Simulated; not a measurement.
Reactions of CH₆BFSi (`FBC[SiH3]`).

Calculated with an electronic-structure code (gas phase, PBE0-D4/def2-TZVP geometries, no zero-point term in ΔE). CCSD(T)/CBS is the MP2 limit (def2-TZVPP, def2-QZVPP) plus CCSD(T) − MP2 in def2-TZVPP, frozen cores. This one scheme is used for every species. Functionals use def2-TZVPP. For Ge outer-core shells are correlated without core-valence functions, which leaves a few kJ/mol of doubt a bond. Scalar relativity is left out up to krypton. Each species was taken in one conformer, which may not be the lowest. Close contacts that the SMILES don't draw, and that count in the energies: Al···F 2.07 Å in `CC(F)[BH][AlH2]`.

| reaction | r2SCAN-D4 (kJ/mol) | CCSD(T)/CBS(def2) (kJ/mol) |
| --- | --- | --- |
| `FBC[SiH3]` + NH₃ → `NBF` + `C[SiH3]` | -115 | -111 |
| `FBC[SiH3]` + `N[SiH2]F` → `F[SiH2]N[SiH3]` + `CBF` | -41 | -45 |
| `FBC[SiH3]` + `C=C(O)F` → `C=C(O)[SiH3]` + `FBCF` | 85 | 74 |
| `FBC[SiH3]` + acetic acid → `CC(=O)OBF` + `C[SiH3]` | -91 | -92 |
| `FBC[SiH3]` + `[BH2][GeH2][OH]` → `[OH][GeH2][SiH3]` + `BCBF` | -37 | -29 |
| `FBC[SiH3]` + `S[SiH2]Cl` → `[SiH3]S[SiH2]Cl` + `CBF` | -56 | -56 |
| `FBC[SiH3]` + `C=N[SiH](N)Cl` → `N[SiH](Cl)BF` + `C=NC[SiH3]` | 169 | 169 |
| `FBC[SiH3]` + `C=C[SiH](Cl)Cl` → `C=CBC[SiH3]` + `F[SiH](Cl)Cl` | -7 | -9 |
| `FBC[SiH3]` + `CC(F)[BH][AlH2]` → `FB(F)C[SiH3]` + `CC[BH][AlH2]` | -203 | -209 |
| `FBC[SiH3]` + ethylene → `C=CBC[SiH3]` + H–F | 130 | 121 |

Largest T1 diagnostic: 0.015, for `CC(=O)OBF`.

Wall times of runs on species here (2 to 14 atoms): PBE0-D4/def2-TZVPP single point (28 runs), 0.15 to 7.5 s each on 2 to 4 threads; PBE0-D4/def2-TZVP vibrational analysis (25 runs), 1.2 s to 4.6 min each on 2 to 4 threads, plus one NVIDIA H100 GPU for one of the runs. They ran on various AMD EPYC and Arm Neoverse processors (where recorded). Some hosts and some GPUs were shared, so the times are rough. The program was a development build.
